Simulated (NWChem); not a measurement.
```json
[
 {"": "A", "SMILES": "[ZrH3][NH2]", "formula": "ZrNH5", "geometry optimised at": "PBE0/def2-SVP"},
 {"": "B", "SMILES": "O=S(=O)(O)c1cscn1", "formula": "C3H3NO3S2", "geometry optimised at": "PBE-D3(BJ)/def2-SVP"},
 {"": "C", "SMILES": "OB(O)[SeH]", "formula": "BH3SeO2", "geometry optimised at": "PBE0/def2-SVP"},
 {"": "D", "SMILES": "B", "formula": "BH3", "geometry optimised at": "PBE-D3(BJ)/def2-SVP"}
]
```

Question: Rank by dipole moment, lowest first, as NWChem gives it at LDA (Slater exchange, VWN5)/def2-SVP; def2 core potentials past Kr. Flexible species stand in one conformer each, which need not be the lowest.

Answer: D (0.00 D), C (1.42 D), A (2.61 D), B (6.57 D)
